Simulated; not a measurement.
Ra4+, 84 electrons, occupied as [Hg] 6p4. Method: Dirac Kohn-Sham, HCTH/407, spin-unpolarised, spherical densities, finite nucleus; open shells fill j = l - 1/2 first; Fermi nuclear charge, rms radius 5.7211 fm; computed with a radial shooting solver on a logarithmic mesh with Libxc functionals.

Normalised radial functions P(r) = r R(r) (large component), r in bohr:

| r | 5d5/2 | 6s1/2 |
|---|---|---|
| 0.0008971 | 0.0000 | 0.0517 |
| 0.001216 | 0.0000 | 0.0631 |
| 0.001648 | 0.0000 | 0.0760 |
| 0.002233 | 0.0001 | 0.0898 |
| 0.003027 | 0.0003 | 0.1034 |
| 0.004102 | 0.0006 | 0.1144 |
| 0.005559 | 0.0015 | 0.1194 |
| 0.007534 | 0.0034 | 0.1130 |
| 0.01021 | 0.0076 | 0.0888 |
| 0.01384 | 0.0167 | 0.0412 |
| 0.01875 | 0.0353 | -0.0302 |
| 0.02542 | 0.0712 | -0.1128 |
| 0.03445 | 0.1344 | -0.1738 |
| 0.04669 | 0.2311 | -0.1625 |
| 0.06327 | 0.3487 | -0.0420 |
| 0.08644 | 0.4326 | 0.1537 |
| 0.1171 | 0.3711 | 0.2551 |
| 0.1588 | 0.0787 | 0.0990 |
| 0.2152 | -0.3642 | -0.2338 |
| 0.2916 | -0.6262 | -0.3393 |
| 0.3952 | -0.3613 | 0.0372 |
| 0.5356 | 0.3630 | 0.4888 |
| 0.7259 | 1.0173 | 0.3524 |
| 0.9838 | 1.1268 | -0.3543 |
| 1.333 | 0.7586 | -0.9060 |
| 1.807 | 0.3266 | -0.8467 |
| 2.449 | 0.0840 | -0.4282 |
| 3.319 | 0.0114 | -0.1180 |
| 4.498 | 0.0007 | -0.0152 |
| 6.096 | 0.0000 | -0.0007 |
| 8.262 | 0.0000 | 0.0000 |

5d5/2: eigenvalue -104.33 eV, 2 radial nodes at r = 0.168, 0.466 bohr, <r> = 1.00 bohr, 90 % of the charge inside 1.47 bohr. 6s1/2: eigenvalue -69.921 eV, 5 radial nodes at r = 0.0167, 0.0679, 0.175, 0.387, 0.856 bohr, <r> = 1.62 bohr, 90 % of the charge inside 2.29 bohr.

Cost: the calculation behind this took 0.3 s (wall time) on one thread (processor not recorded).
